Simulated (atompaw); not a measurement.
## Plane-wave convergence, PAW (atompaw) potential for rhodium

Rh (Z = 45), PAW, made with atompaw 4.2.0.5 (LDA (PW92), scalar-relativistic). Core [Ar] 3d10, reference 4s2 4p6 4d8 5s0.75 5p0.25. Waves: 4s (bound); 5s (bound); 4p (bound); 5p (bound); 4d (bound); 4d channel at 0.85 Ry. Local part: bessel scheme, radius 2.35 bohr. Core correction: smooth core density matched at 1.25 bohr. Augmentation charge: besselshape compensation charge, radius 2.15 bohr; PAW radius 2.40 bohr; waves and projectors: bloechl.

The pseudo-atom Hamiltonian at the reference potential is diagonalised in spherical Bessel functions j_l(qr) that vanish at 20 bohr, with q² up to the cutoff. All-electron valence levels (Ry): 4s -6.1016, 5s -0.3611, 4p -3.7483, 5p -0.0921, 4d -0.4850.

**Question.** How do the lowest levels (Ry) of each channel move with the cutoff, and are there ghosts?

**Answer.**

```tsv
cutoff (Ry)	s #1	s #2	p #1	p #2	p #3	d #1	d #2	f #1	Σ f·Δε (mRy)
8	-5.6178	-0.2931	-3.1314	-0.0500	0.0506	-0.1484	0.0478	0.0943	7423.5
12	-5.9505	-0.3392	-3.4910	-0.0646	0.0441	-0.3367	0.0447	0.0943	3055.5
15	-6.0274	-0.3508	-3.6286	-0.0751	0.0403	-0.3950	0.0442	0.0943	1599.2
21	-6.0925	-0.3602	-3.7152	-0.0860	0.0369	-0.4654	0.0435	0.0943	376.0
30	-6.1008	-0.3611	-3.7456	-0.0915	0.0355	-0.4823	0.0434	0.0943	40.1
40	-6.1016	-0.3611	-3.7481	-0.0920	0.0353	-0.4848	0.0433	0.0943	2.9
45	-6.1016	-0.3611	-3.7483	-0.0920	0.0353	-0.4849	0.0433	0.0943	0.8
55	-6.1016	-0.3611	-3.7483	-0.0920	0.0353	-0.4850	0.0433	0.0943	0.1
400	-6.1016	-0.3611	-3.7483	-0.0920	0.0353	-0.4850	0.0433	0.0943	0.0
```

Result: no extra level below or beside the all-electron valence levels (s, p, d, f tested); 10 mRy is reached at 40 Ry and 1 mRy at 45 Ry.

The atompaw run behind this needed 3.1 s (wall time) on one thread (processor not recorded).
